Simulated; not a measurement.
A geometry relaxed with PBE0-D3(BJ)/def2-TZVP, charge 0, multiplicity 3:

```xyz
4

O     -1.0272     0.0717     0.3517
Si     0.3774     0.7194    -0.2210
Cl     2.1395    -0.2807     0.1272
H     -1.4897    -0.5104    -0.2579
```

Q: Write the SMILES and the bond lengths and angles.

A: `O[Si]Cl`
Bonded distances (Å): O1–Si2 1.649, O1–H4 0.961, Si2–Cl3 2.056. Angles (°): Si2–O1–H4 115.3, O1–Si2–Cl3 118.7.
